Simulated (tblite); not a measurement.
Species: C5H11BO2S.
Atom-mapped SMILES: `[CH3:1][B:2]([CH2:3][CH:4]=[O:5])[CH2:6][S@:7]([CH3:8])=[O:9]` (hydrogens: H10, H11, H12 on C1; H13, H14 on C3; H15 on C4; H16, H17 on C6; H18, H19, H20 on C8)

Computed with GFN2-xTB (tblite), gas phase: L-BFGS steps from a force-field or distance-geometry start until the largest atomic force falls under 0.01 eV/Å.

Step 53: E = -785.5249 eV
```
atom  x, y, z in Å  |  force x, y, z in eV/Å
C1     -1.1620   -1.6567    0.9419    0.007   0.013   0.003
B2     -0.6914   -0.7285   -0.2299   -0.045   0.037  -0.034
C3     -1.7120    0.2058   -1.0307   -0.020   0.047   0.014
C4     -2.5487    0.9760   -0.0556    0.023  -0.038   0.021
O5     -2.4279    2.1447    0.1864    0.013  -0.015  -0.073
C6      0.8343   -0.5419   -0.5278    0.000   0.037   0.002
S7      1.2614    1.1506    0.1923    0.009   0.015   0.035
C8      3.0883    0.9828   -0.0880    0.047  -0.022  -0.002
O9      1.0959    1.0243    1.6361   -0.017  -0.013   0.019
H10    -2.2341   -1.8177    1.0095    0.001  -0.008  -0.010
H11    -0.6756   -2.6301    0.9546    0.026   0.004  -0.019
H12    -0.8498   -1.1617    1.8655   -0.001   0.010   0.001
H13    -1.2013    0.9203   -1.6789    0.010  -0.055  -0.015
H14    -2.3732   -0.4166   -1.6397    0.014   0.033   0.097
H15    -3.3046    0.3646    0.4745   -0.001  -0.010  -0.021
H16     1.4961   -1.2596   -0.0487   -0.005  -0.002  -0.040
H17     1.0945   -0.4350   -1.5784   -0.002  -0.027   0.013
H18     3.2952    0.8800   -1.1479   -0.049   0.003   0.037
H19     3.5579    1.8848    0.2943   -0.030  -0.022  -0.010
H20     3.4519    0.1248    0.4673    0.017   0.012  -0.019
```

Step 54: E = -785.5258 eV
```
atom  x, y, z in Å  |  force x, y, z in eV/Å
C1     -1.1601   -1.6549    0.9433    0.003   0.017  -0.007
B2     -0.6905   -0.7305   -0.2318   -0.040   0.046  -0.034
C3     -1.7121    0.2039   -1.0315   -0.021   0.044   0.017
C4     -2.5454    0.9772   -0.0557    0.028  -0.029   0.020
O5     -2.4197    2.1457    0.1851    0.004  -0.034  -0.070
C6      0.8350   -0.5440   -0.5301   -0.004   0.041   0.005
S7      1.2586    1.1476    0.1932    0.005   0.018   0.033
C8      3.0858    0.9825   -0.0863    0.054  -0.011  -0.016
O9      1.0896    1.0184    1.6362   -0.010  -0.011   0.031
H10    -2.2321   -1.8175    1.0090    0.002  -0.012  -0.005
H11    -0.6712   -2.6271    0.9605    0.024   0.008  -0.011
H12    -0.8512   -1.1532    1.8643    0.001   0.002   0.001
H13    -1.2033    0.9166   -1.6835    0.007  -0.064  -0.009
H14    -2.3762   -0.4202   -1.6352    0.014   0.035   0.087
H15    -3.3036    0.3682    0.4750    0.009   0.003  -0.024
H16     1.4977   -1.2617   -0.0520   -0.010   0.002  -0.048
H17     1.0954   -0.4316   -1.5798    0.001  -0.039   0.004
H18     3.2924    0.8914   -1.1480   -0.051   0.005   0.053
H19     3.5547    1.8811    0.3055   -0.032  -0.031  -0.014
H20     3.4511    0.1188    0.4586    0.016   0.011  -0.013
```

Step 55: E = -785.5281 eV
```
atom  x, y, z in Å  |  force x, y, z in eV/Å
C1     -1.1540   -1.6495    0.9469   -0.001   0.020  -0.028
B2     -0.6892   -0.7355   -0.2384   -0.002   0.049  -0.004
C3     -1.7138    0.1992   -1.0326   -0.011   0.000   0.011
C4     -2.5354    0.9813   -0.0556    0.026  -0.001  -0.004
O5     -2.3947    2.1497    0.1779   -0.026  -0.043  -0.033
C6      0.8363   -0.5494   -0.5378   -0.015   0.044   0.002
S7      1.2513    1.1384    0.1961   -0.005   0.015   0.044
C8      3.0802    0.9820   -0.0809    0.052   0.010  -0.019
O9      1.0713    0.9983    1.6366    0.013   0.000   0.044
H10    -2.2251   -1.8196    1.0082    0.003  -0.021   0.009
H11    -0.6562   -2.6174    0.9786    0.013   0.037   0.009
H12    -0.8556   -1.1267    1.8607    0.004  -0.030  -0.016
H13    -1.2104    0.9032   -1.6983   -0.001  -0.068   0.004
H14    -2.3871   -0.4307   -1.6179   -0.002   0.024   0.036
H15    -3.3024    0.3810    0.4746    0.042   0.037  -0.017
H16     1.5010   -1.2687   -0.0636   -0.024   0.014  -0.058
H17     1.0985   -0.4244   -1.5850    0.004  -0.061  -0.022
H18     3.2856    0.9286   -1.1458   -0.049   0.007   0.069
H19     3.5441    1.8700    0.3415   -0.027  -0.051  -0.024
H20     3.4505    0.1009    0.4316    0.007   0.019  -0.002
```

Task: Estimate the geometry and energy of step 56. (The exact step hangs on the optimiser's Hessian estimate; all steps are aligned on step 55, rigid shifts and turns removed.)

Result: E = -785.5292 eV, largest force 0.065 eV/Å
```
atom  x, y, z in Å  |  force x, y, z in eV/Å
C1     -1.1518   -1.6474    0.9477   -0.010   0.013  -0.039
B2     -0.6900   -0.7356   -0.2405    0.024   0.035   0.021
C3     -1.7153    0.1982   -1.0320    0.007  -0.030   0.005
C4     -2.5327    0.9831   -0.0557    0.018   0.022  -0.020
O5     -2.3872    2.1517    0.1724   -0.038  -0.022  -0.003
C6      0.8358   -0.5506   -0.5403   -0.014   0.034  -0.006
S7      1.2502    1.1348    0.1976   -0.004   0.014   0.035
C8      3.0803    0.9818   -0.0785    0.009   0.018  -0.015
O9      1.0659    0.9906    1.6370    0.021   0.002   0.056
H10    -2.2223   -1.8227    1.0082    0.008  -0.019   0.011
H11    -0.6490   -2.6126    0.9831    0.010   0.039   0.014
H12    -0.8571   -1.1189    1.8591    0.006  -0.030  -0.011
H13    -1.2137    0.8974   -1.7032    0.000  -0.053   0.000
H14    -2.3917   -0.4339   -1.6087   -0.025   0.001  -0.003
H15    -3.3034    0.3868    0.4734    0.047   0.042  -0.003
H16     1.4999   -1.2721   -0.0687   -0.026   0.017  -0.050
H17     1.0988   -0.4245   -1.5868    0.002  -0.055  -0.035
H18     3.2844    0.9419   -1.1433   -0.041   0.005   0.037
H19     3.5397    1.8660    0.3538   -0.004  -0.026  -0.013
H20     3.4540    0.0966    0.4223    0.010  -0.008   0.017
```

The energy changes by -0.0011 eV. The first-order estimate −F·Δx gives -0.0015 eV and the mean of the old and new forces, exact on a quadratic surface, -0.0011 eV. The step makes an angle of 79° with the force vector and moves no atom by more than 0.014 Å.

The cost below is that of the whole relaxation. The run took 2.8 s on one thread of an Arm Neoverse N1, no GPU, shared host with 64 logical CPUs at a one-minute load of 61.
